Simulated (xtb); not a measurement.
Cl₃Ga, charge +1, doublet, geometry from GFN2-xTB (such geometries of metal compounds can be far from the true shape) (a state made from the parent by changing its charge; the spin is typed, not shown lowest); GFN2-xTB with ALPB(water) in xtb.

Starting point, a job that works:

The xtb input:
```
$ xtb mol.xyz --gfn 2 --chrg 1 --uhf 1 --alpb water --json

# file mol.xyz
4

Ga    -0.00000000    -0.00000000     0.00000000
Cl    -1.79119307    -1.12539474    -0.21186456
Cl     0.10211325     1.98672361    -0.74984978
Cl     1.68907982    -0.86132888     0.96171433
```

It converges to -14.55810 Eh.

Edit:
```diff
 4
-
```

**Question.** Predict the outcome of the edited job.

**Answer.** The XYZ file lacks its comment line. The program stops before any SCF cycle: `-1- Error: Atom number missmatch in xyz file`.

Edit:
```diff
 # file mol.xyz
-4
+5
```

**Question.** What happens when this is run?

**Answer.** The first line of the XYZ file counts one atom too many. The program stops before any SCF cycle: `-1- Error: Atom number missmatch in xyz file`.

Edit:
```diff
-$ xtb mol.xyz --gfn 2 --chrg 1 --uhf 1 --alpb water --json
+$ xtb mol.xyz --gfn 2 --chrg 1 --uhf 1 --alpb benznee --json
```

**Question.** Predict the outcome of the edited job.

**Answer.** The solvent name is misspelt. The program stops before any SCF cycle: `-1- solv_model_loadInternalParam: solvent: 'benznee' is not parametrized`.

Edit:
```diff
-$ xtb mol.xyz --gfn 2 --chrg 1 --uhf 1 --alpb water --json
+$ xtb mol.xyz --gfn 2 --chrg 2 --uhf 1 --alpb water --json
```

**Question.** Predict the outcome of the edited job.

**Answer.** The charge was typed as 2. The run ends without an error, but with the wrong result: -14.00774 Eh against -14.55810 Eh for the correct input (345.4 kcal/mol). Signs: gap 0.10 eV in place of 4.08 eV; gradient norm 0.017 Eh/bohr in place of 0.002 Eh/bohr.
